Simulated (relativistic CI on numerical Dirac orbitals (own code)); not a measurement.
Electric-dipole transitions in Cm⁵⁵⁺

Method of calculation: Dirac-Coulomb-Breit CI, KLI orbitals optimised for each configuration, model QED (radiative potential, 1s self-energy scaled to tabulated hydrogen-like ionisation energies), unscaled Slater integrals (own radial code, finite nucleus).

Configurations in the expansion (outside the closed core [Ar] 3d10): 4s²4p⁶4d⁵, 4s²4p⁶4d⁴4f, 4s²4p⁵4d⁶, 4s²4p⁵4d⁵4f, 4s4p⁶4d⁶, 4s4p⁶4d⁵4f, 4s²4p⁶4d⁴5s, 4s²4p⁶4d³4f5s, 4s²4p⁶4d⁴5p, 4s²4p⁶4d⁴5d, 4s²4p⁵4d⁵5s, 4p⁶4d⁶4f, 4s²4p⁶4d⁴5f, 4s²4p⁶4d³5s5p, 4s4p⁶4d⁴4f5s, 4s²4p⁶4d⁴5g, 4s²4p⁶4d⁴6s, 4p⁶4d⁷, 4p⁵4d⁸, 4p⁵4d⁷4f, 4s²4p⁶4d³5s², 4s²4p⁶4d²4f5s², 4s²4p⁵4d³4f5s², 4s4p⁶4d³4f5s². Double excitations out of closed p, d and f shells are left out; levels of such configurations are missing from the list, as are those of other unlisted configurations, and high levels can miss mixing partners. These lack a partner that the ground configuration has and come out too high: 4s²4p⁵4d⁵5s.

```
λ vac (Å)                  Lower                      Upper   A (s⁻¹)  log gf  S velocity/length
   29.597    4s²4p⁶4d⁵ ⁴D3/2 [5]   4s²4p⁶4d⁴4f ⁴F°3/2 [293]  2.61e+12    0.14               0.82
   29.626    4s²4p⁶4d⁵ ⁶S5/2 [2]   4s²4p⁶4d⁴4f ⁴H°7/2 [262]  1.17e+12    0.09               0.88
   29.651    4s²4p⁶4d⁵ ²D5/2 [1]   4s²4p⁶4d⁴4f ²D°5/2 [124]  6.65e+12    0.72               0.81
   29.689    4s²4p⁶4d⁵ ⁶S5/2 [2]   4s²4p⁶4d⁴4f ²D°3/2 [261]  4.17e+12    0.34               0.81
   29.735    4s²4p⁶4d⁵ ⁴G7/2 [3]   4s²4p⁶4d⁴4f ²G°9/2 [282]  1.17e+12    0.19               0.87
   29.754   4s²4p⁶4d⁵ ²H11/2 [4]  4s²4p⁶4d⁴4f ²H°11/2 [284]  1.69e+12    0.43               0.84
   29.766    4s²4p⁶4d⁵ ²D5/2 [1]     4s²4p⁵4d⁶ ²D°5/2 [121]  9.97e+11   -0.10               0.81
   29.772    4s²4p⁶4d⁵ ⁴G7/2 [3]   4s²4p⁶4d⁴4f ²F°7/2 [280]  2.29e+12    0.39               0.83
   29.776    4s²4p⁶4d⁵ ²D5/2 [1]   4s²4p⁶4d⁴4f ²P°3/2 [120]  7.10e+12    0.58               0.80
   29.800    4s²4p⁶4d⁵ ⁴G7/2 [3]     4s²4p⁵4d⁶ ⁴P°5/2 [279]  1.67e+12    0.13               0.81
   29.896    4s²4p⁶4d⁵ ²D5/2 [1]     4s²4p⁵4d⁶ ²F°7/2 [117]  1.29e+12    0.14               0.83
   29.898    4s²4p⁶4d⁵ ²D5/2 [7]   4s²4p⁶4d⁴4f ²G°7/2 [297]  2.17e+12    0.37               0.84
   29.910    4s²4p⁶4d⁵ ²D5/2 [7]   4s²4p⁶4d⁴4f ²F°5/2 [295]  3.48e+12    0.45               0.81
   29.939    4s²4p⁶4d⁵ ²F7/2 [8]   4s²4p⁶4d⁴4f ²G°9/2 [300]  2.67e+12    0.56               0.85
   29.944    4s²4p⁶4d⁵ ⁶S5/2 [2]   4s²4p⁶4d⁴4f ⁶P°5/2 [244]  5.74e+12    0.67               0.82
   29.945    4s²4p⁶4d⁵ ⁴G7/2 [3]   4s²4p⁶4d⁴4f ⁴P°5/2 [271]  3.54e+12    0.46               0.81
   29.985   4s²4p⁶4d⁵ ²H11/2 [4]  4s²4p⁶4d⁴4f ⁴H°11/2 [273]  2.68e+12    0.64               0.81
   29.990    4s²4p⁶4d⁵ ²G9/2 [6]  4s²4p⁶4d⁴4f ²H°11/2 [284]  2.64e+12    0.63               0.88
   29.991    4s²4p⁶4d⁵ ²D5/2 [1]     4s²4p⁵4d⁶ ²F°7/2 [113]  8.77e+11   -0.02               0.83
   30.022    4s²4p⁶4d⁵ ²D5/2 [1]   4s²4p⁶4d⁴4f ²F°7/2 [112]  3.91e+12    0.63               0.85
   30.039    4s²4p⁶4d⁵ ²G9/2 [6]   4s²4p⁶4d⁴4f ²G°9/2 [282]  3.06e+12    0.62               0.82
   30.053    4s²4p⁶4d⁵ ²F7/2 [8]   4s²4p⁶4d⁴4f ²G°7/2 [297]  2.65e+12    0.46               0.81
   30.059    4s²4p⁶4d⁵ ²F7/2 [8]   4s²4p⁶4d⁴4f ²G°9/2 [296]  1.50e+12    0.31               0.85
   30.064   4s²4p⁶4d⁵ ²D3/2 [10]   4s²4p⁶4d⁴4f ²F°5/2 [318]  4.77e+12    0.59               0.83
   30.065    4s²4p⁶4d⁵ ²F7/2 [8]   4s²4p⁶4d⁴4f ²F°5/2 [295]  1.81e+12    0.17               0.78
   30.077    4s²4p⁶4d⁵ ²G9/2 [6]   4s²4p⁶4d⁴4f ²F°7/2 [280]  2.83e+12    0.49               0.79
   30.162   4s²4p⁶4d⁵ ²H11/2 [4]  4s²4p⁶4d⁴4f ²I°13/2 [264]  5.39e+12    1.01               0.91
   30.163    4s²4p⁶4d⁵ ²F7/2 [8]   4s²4p⁶4d⁴4f ²H°9/2 [292]  1.07e+12    0.16               0.86
   30.173    4s²4p⁶4d⁵ ⁶S5/2 [2]   4s²4p⁶4d⁴4f ⁴G°7/2 [236]  1.04e+12    0.05               0.85
   30.197    4s²4p⁶4d⁵ ⁴D3/2 [5]   4s²4p⁶4d⁴4f ⁴F°5/2 [263]  4.39e+12    0.56               0.84
   30.348    4s²4p⁶4d⁵ ⁴G7/2 [3]   4s²4p⁶4d⁴4f ²G°9/2 [253]  2.12e+12    0.47               0.84
   30.359   4s²4p⁶4d⁵ ²H11/2 [4]  4s²4p⁶4d⁴4f ²H°11/2 [256]  2.51e+12    0.62               0.79
   30.418   4s²4p⁶4d⁵ ²H11/2 [4]   4s²4p⁶4d⁴4f ²G°9/2 [253]  1.25e+12    0.24               0.79
   30.426    4s²4p⁶4d⁵ ⁴G7/2 [3]   4s²4p⁶4d⁴4f ⁴F°9/2 [246]  1.55e+12    0.33               0.86
   30.571   4s²4p⁶4d⁵ ²H11/2 [4]  4s²4p⁶4d⁴4f ²I°13/2 [241]  5.14e+11    0.00               0.90
   30.604    4s²4p⁶4d⁵ ²G9/2 [6]  4s²4p⁶4d⁴4f ²H°11/2 [256]  2.23e+12    0.58               0.88
   30.621    4s²4p⁶4d⁵ ²D5/2 [7]   4s²4p⁶4d⁴4f ⁴H°7/2 [262]  1.51e+12    0.23               0.84
   30.675    4s²4p⁶4d⁵ ⁴G7/2 [3]   4s²4p⁶4d⁴4f ⁴G°7/2 [236]  9.41e+11    0.03               0.81
   31.831  4s²4p⁶4d⁵ ⁴G11/2 [13]   4s²4p⁶4d⁴4f ⁴F°9/2 [358]  1.23e+12    0.27               0.78
   32.281    4s²4p⁶4d⁵ ⁶S5/2 [2]   4s²4p⁶4d⁴4f ⁴D°7/2 [162]  9.57e+11    0.08               0.83
   34.546  4s²4p⁶4d⁵ ²I13/2 [15]    4s²4p⁵4d⁶ ²H°11/2 [313]  1.51e+12    0.51               0.87
   34.601  4s²4p⁶4d⁵ ⁴G11/2 [13]   4s²4p⁶4d⁴4f ²G°9/2 [306]  1.10e+12    0.29               0.83
   35.724   4s²4p⁶4d⁵ ²H11/2 [4]     4s²4p⁵4d⁶ ²G°9/2 [123]  5.54e+11    0.03               0.96
   35.877  4s²4p⁶4d⁵ ²I13/2 [15]    4s²4p⁵4d⁶ ²I°13/2 [281]  7.74e+11    0.32               0.81
   37.014   4s²4p⁶4d⁵ ²H11/2 [4]     4s²4p⁵4d⁶ ²I°13/2 [97]  4.31e+11    0.09               0.80
```

Terms are leading LS components. Brackets give the number of a level in order of energy, since labels repeat. The list gives strong lines, with weight on those to low levels, among the lowest 400 of 10805 levels, so that lines to higher ones, which can be the strongest, are missing. Levels whose partners in the same complex of configurations lie outside the list can be far off, and so can their lines. Rates are taken at the computed energies, electric ones in the length gauge. A velocity-to-length ratio far from 1 marks an uncertain rate.

At this charge energies of transitions that change n are usually good to better than 1 %, and those within a shell (Δn = 0) to a few per cent.

LS names give the leading component of a level, which can be under half, so a name can repeat, a term be missing and a line seem to break the LS rules.

Cost: the calculation behind this took 15 s (wall time) on one thread of Intel Xeon Platinum 8488C (Sapphire Rapids). The host was shared, so the time is rough.
